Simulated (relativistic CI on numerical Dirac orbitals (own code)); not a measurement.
## Line list: Forbidden lines, Es LXXXII

Computed by Dirac-Coulomb-Breit CI, KLI orbitals optimised for each configuration, a model potential for QED, unscaled Slater integrals (own radial code, finite nucleus).

Configurations in the expansion (outside the closed core [Ne]): 3s2 3p6, 3s2 3p5 3d, 3s 3p6 3d, 3s2 3p5 4s, 3s2 3p5 4p, 3s2 3p5 4d, 3s2 3p5 4f, 3s 3p6 4s, 3s 3p6 4p, 3p6 3d 4p, 3s 3p6 4d, 3s 3p6 4f, 3s2 3p5 5s, 3s2 3p5 5p, 3s2 3p5 5d, 3s2 3p5 5f, 3s2 3p5 5g, 3s 3p6 5s, 3s2 3p5 6s, 3s2 3p5 6p, 3s 3p6 5p, 3s2 3p5 6d, 3p6 3d2, 3p5 3d3, 3p5 3d2 4s, 3p5 3d2 4p, 3p5 3d2 4d, 3p5 3d2 4f, 3p6 3d 4s, 3p5 3d 4s2, 3p5 3d 4s 4p, 3p5 3d 4s 4d, 3p5 3d 4s 4f. Double excitations out of closed p, d and f shells are left out; levels of such configurations are missing from the list, as are those of other unlisted configurations, and high levels can miss mixing partners. These lack a partner that the ground configuration has and come out too high: 3s2 3p5 5s, 3s2 3p5 5p, 3s2 3p5 5d, 3s2 3p5 5f, 3s2 3p5 5g.

| λ vac (nm) | Lower | Upper | Type | A (s⁻¹) | gf | Branching (%) |
| --- | --- | --- | --- | --- | --- | --- |
| 0.23797 | 3s2 3p5 3d 3P°_0 [2] | 3s2 3p5 4d 1D°_2 [100] | E2 | 2.61e+10 | 1.11e-04 | 2.5 |
| 0.23856 | 3s2 3p5 3d 3P°_1 [3] | 3s2 3p5 4d 3D°_3 [102] | E2 | 4.01e+10 | 2.40e-04 | 3.8 |
| 0.23865 | 3s2 3p5 3d 3F°_3 [4] | 3s2 3p5 4d 3D°_3 [102] | E2 | 4.04e+10 | 2.42e-04 | 3.8 |
| 0.23908 | 3s2 3p5 3d 3F°_3 [4] | 3s2 3p5 4d 3F°_4 [99] | E2 | 6.82e+10 | 5.26e-04 | 6.6 |
| 0.23923 | 3s2 3p5 3d 3D°_2 [5] | 3s2 3p5 4d 1D°_2 [100] | E2 | 4.96e+10 | 2.13e-04 | 4.7 |
| 0.23941 | 3s2 3p5 3d 3D°_2 [5] | 3s2 3p5 4d 3F°_4 [99] | E2 | 2.71e+10 | 2.09e-04 | 2.6 |
| 0.24437 | 3s2 3p5 3d 3F°_3 [4] | 3s2 3p5 4d 3D°_2 [88] | E2 | 1.74e+11 | 7.81e-04 | 2.2 |
| 0.24539 | 3s2 3p5 3d 3D°_2 [5] | 3s2 3p5 4d 3P°_0 [82] | E2 | 3.38e+11 | 3.05e-04 | 4.3 |
| 0.25279 | 3s2 3p5 3d 3F°_4 [6] | 3s2 3p5 4d 3D°_3 [102] | E2 | 1.23e+11 | 8.28e-04 | 11.7 |
| 0.25325 | 3s2 3p5 3d 1D°_2 [7] | 3s2 3p5 4d 3D°_3 [102] | E2 | 1.21e+11 | 8.16e-04 | 11.4 |
| 0.25327 | 3s2 3p5 3d 3F°_4 [6] | 3s2 3p5 4d 3F°_4 [99] | E2 | 2.50e+11 | 2.16e-03 | 24.3 |
| 0.25353 | 3s2 3p5 3d 1D°_2 [7] | 3s2 3p5 4d 1D°_2 [100] | E2 | 3.79e+10 | 1.83e-04 | 3.6 |
| 0.25407 | 3s2 3p5 3d 3D°_3 [8] | 3s2 3p5 4d 3D°_3 [102] | E2 | 9.07e+10 | 6.15e-04 | 8.6 |
| 0.25435 | 3s2 3p5 3d 3D°_3 [8] | 3s2 3p5 4d 1D°_2 [100] | E2 | 1.69e+11 | 8.18e-04 | 15.9 |
| 0.25456 | 3s2 3p5 3d 3D°_3 [8] | 3s2 3p5 4d 3F°_4 [99] | E2 | 9.18e+10 | 8.03e-04 | 8.9 |
| 0.25660 | 3s2 3p5 3d 1P°_1 [9] | 3s2 3p5 4d 1D°_2 [100] | E2 | 1.18e+11 | 5.81e-04 | 11.1 |
| 0.29471 | 3s2 3p5 3d 3P°_0 [2] | 3s2 3p5 4s 3P°_2 [20] | E2 | 2.05e+10 | 1.33e-04 | 4.4 |
| 0.29601 | 3s2 3p5 3d 3P°_1 [3] | 3s2 3p5 4s 3P°_2 [20] | E2 | 5.67e+10 | 3.72e-04 | 12.3 |
| 0.29614 | 3s2 3p5 3d 3F°_3 [4] | 3s2 3p5 4s 3P°_2 [20] | E2 | 5.58e+10 | 3.67e-04 | 12.1 |
| 0.29665 | 3s2 3p5 3d 3D°_2 [5] | 3s2 3p5 4s 3P°_2 [20] | E2 | 6.93e+10 | 4.57e-04 | 15.1 |
| 0.31803 | 3s2 3p5 3d 3P°_2 [12] | 3s2 3p5 4s 3P°_0 [123] | E2 | 2.61e+11 | 3.96e-04 | 38.6 |
| 0.31823 | 3s2 3p5 3d 3F°_4 [6] | 3s2 3p5 4s 3P°_2 [20] | E2 | 1.58e+11 | 1.20e-03 | 34.3 |
| 0.31896 | 3s2 3p5 3d 1D°_2 [7] | 3s2 3p5 4s 3P°_2 [20] | E2 | 2.50e+10 | 1.91e-04 | 5.4 |
| 0.32026 | 3s2 3p5 3d 3D°_3 [8] | 3s2 3p5 4s 3P°_2 [20] | E2 | 6.97e+10 | 5.36e-04 | 15.1 |
| 0.49043 | 3s 3p6 3d 3D_2 [15] | 3p6 3d2 1G_4 [26] | E2 | 1.90e+10 | 6.17e-04 | n/a |
| 0.49097 | 3s 3p6 3d 3D_3 [16] | 3p6 3d2 3F_4 [32] | E2 | 2.65e+10 | 8.63e-04 | n/a |
| 0.49229 | 3s 3p6 3d 1D_2 [17] | 3p6 3d2 1D_2 [33] | E2 | 3.30e+10 | 5.99e-04 | n/a |
| 0.49519 | 3s 3p6 3d 1D_2 [17] | 3p6 3d2 3F_4 [32] | E2 | 1.42e+10 | 4.69e-04 | n/a |
| 0.82919 | 3s2 3p5 3d 3F°_4 [6] | 3s2 3p5 3d 3F°_3 [13] | M1 | 1.78e+10 | 1.29e-03 | 57.6 |
| 0.84102 | 3s2 3p5 3d 3F°_3 [4] | 3s2 3p5 3d 3F°_2 [10] | M1 | 1.90e+10 | 1.01e-03 | 62.7 |

Terms are leading LS components. Brackets give the number of a level in order of energy, since labels repeat. The list gives strong lines, with weight on those to low levels, among the lowest 400 of 2050 levels, so that lines to higher ones, which can be the strongest, are missing. Levels whose partners in the same complex of configurations lie outside the list can be far off, and so can their lines. Rates are taken at the computed energies, electric ones in the length gauge.

At this charge energies of transitions that change n are usually good to better than 1 %, and those within a shell (Δn = 0) to a few per cent.

Task: From the table, what is the radiative lifetime of 3s2 3p5 4s 3P°_2?

Result: The listed rates from this level add up to about 4.55e+11 s⁻¹, 99 % of its decay; with all channels τ = 2.17e-12 s.

LS names give the leading component of a level, which can be under half, so a name can repeat, a term be missing and a line seem to break the LS rules.

Timing: the run behind this took 3.5 s of wall time on one thread of Arm Neoverse V2. The host was shared, so the time is rough.
